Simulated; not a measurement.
A set of 12 reactions (hydrolysis), with CCSD(T)/CBS values in kJ/mol:

```csv
reaction,ΔE
`CCC(C)CC(C)C` + H₂O → `CCC(C)O` + `CC(C)C`,34.4
`C[N](C)[Ge][F]` + H₂O → `C[N](C)[Ge][OH]` + H–F,45.1
`NB(O)NCF` + H₂O → `NB(O)O` + `NCF`,-32.8
`CB[BH][InH][NH2]` + H₂O → `[NH2][InH][OH]` + `BBC`,-12.5
`S=C[SiH2]Br` + H₂O → `O[SiH2]C=S` + HBr,0.0
`[F][GeH2][SiH2]Cl` + H₂O → `O[SiH2][GeH2][F]` + HCl,8.2
`FC(F)(F)CC(Cl)Cl` + H₂O → `OCC(F)(F)F` + `ClCCl`,57.1
`BC(C)(F)Cl` + H₂O → `BC(O)(F)Cl` + CH₄,55.6
`CSB(F)[SiH3]` + H₂O → `OB(F)[SiH3]` + CH₃SH,-57.7
`[F][Y]([Cl])[Cl]` + H₂O → `[OH][Y]([F])[Cl]` + HCl,51.5
`[SiH3][O][Sn][O][SiH3]` + H₂O → `[OH][Sn][O][SiH3]` + `O[SiH3]`,23.3
`[AlH2][BH][GeH3]` + H₂O → `O[BH][AlH2]` + GeH₄,-124.0
```

Computed with an electronic-structure code on PBE0-D4/def2-TZVP structures; ΔE is electronic, products minus reactants. CBS: MP2 limit from def2 TZ/QZ plus the TZ coupled-cluster correction, frozen cores. This one scheme is used for every species. Functionals use def2-TZVPP. B3LYP here is the variant with VWN-RPA as its local correlation; programs differ in this. def2 core potentials past Kr. For Br, Ge, In, Sn, Y outer-core shells are correlated without core-valence functions, which leaves a few kJ/mol of doubt a bond. Scalar relativity is left out up to krypton. Each species was taken in one conformer, which may not be the lowest. Close contacts that the SMILES don't draw, and that count in the energies: Cl···B 2.08 Å in `BC(C)(F)Cl`; O···B 1.81 Å in `BC(O)(F)Cl`.

Task: Give the mean, mean absolute and largest difference (level minus CCSD(T)/CBS, kJ/mol) for: PBE0-D4, B3LYP-D4, ωB97X-V, ωB97M-V, B2PLYP, r2SCAN, PBE0, B3LYP, MP2/def2-TZVPP, CCSD/def2-TZVPP, CCSD(T)/def2-TZVPP, MP2/def2-QZVPP, HF/CBS(def2), MP2/CBS(def2). (Best estimate.)

Result: The calculation gave: 
```json
{"level": "PBE0-D4", "mean": "-1.1", "mean absolute": "4.1", "largest": "10.9"}
{"level": "B3LYP-D4", "mean": "-5.8", "mean absolute": "6.7", "largest": "-13.6"}
{"level": "ωB97X-V", "mean": "-7.3", "mean absolute": "8.2", "largest": "-14.7"}
{"level": "ωB97M-V", "mean": "-5.7", "mean absolute": "6.5", "largest": "-13.6"}
{"level": "B2PLYP", "mean": "-8.9", "mean absolute": "9.6", "largest": "-17.9"}
{"level": "r2SCAN", "mean": "-6.1", "mean absolute": "7.2", "largest": "-18.4"}
{"level": "PBE0", "mean": "-4.8", "mean absolute": "7.0", "largest": "-18.5"}
{"level": "B3LYP", "mean": "-12.0", "mean absolute": "13.5", "largest": "-29.8"}
{"level": "MP2/def2-TZVPP", "mean": "-1.2", "mean absolute": "3.1", "largest": "-8.5"}
{"level": "CCSD/def2-TZVPP", "mean": "-5.2", "mean absolute": "5.2", "largest": "-10.2"}
{"level": "CCSD(T)/def2-TZVPP", "mean": "-3.7", "mean absolute": "4.1", "largest": "-6.6"}
{"level": "MP2/def2-QZVPP", "mean": "1.0", "mean absolute": "3.0", "largest": "7.7"}
{"level": "HF/CBS(def2)", "mean": "-13.8", "mean absolute": "17.5", "largest": "-33.3"}
{"level": "MP2/CBS(def2)", "mean": "2.6", "mean absolute": "3.6", "largest": "9.3"}
```

The largest T1 diagnostic in the set is 0.016, for `[OH][Sn][O][SiH3]` (customary mark 0.02).

CCSD(T)/CBS is a level of theory with its own doubt, and the functionals carry their triple-zeta basis error, so these figures describe this set and don't rank the functionals.

Wall times of runs on species here (2 to 26 atoms): PBE0-D4/def2-TZVPP single point (36 runs), 0.15 to 8 s each on 2 to 6 threads, plus one NVIDIA H100 GPU for 3 of the runs; B97M-V/def2-TZVPP single point (34 runs), 0.45 to 16 s each on 2 to 6 threads, plus one NVIDIA H100 GPU for 3 of the runs; CCSD(T)/def2-QZVPP single point (10 runs), 0.75 to 33 s each on 2 to 4 threads, plus one NVIDIA H100 GPU for 2 of the runs; wB97M-V/def2-TZVPP single point (36 runs), 0.55 to 20 s each on 2 to 6 threads, plus one NVIDIA H100 GPU for 3 of the runs; PBE0-D4/def2-TZVP relaxation (36 runs), 0.65 to 74 s each on 2 to 6 threads, plus one NVIDIA H100 GPU for 3 of the runs; PBE0-D4/def2-TZVP vibrational analysis (33 runs), 0.8 s to 3 min each on 2 to 4 threads, plus one NVIDIA H100 GPU for 2 of the runs. They ran on various AMD EPYC, Arm Neoverse and Intel Xeon processors (where recorded). Some hosts and some GPUs were shared, and the program was a development build.
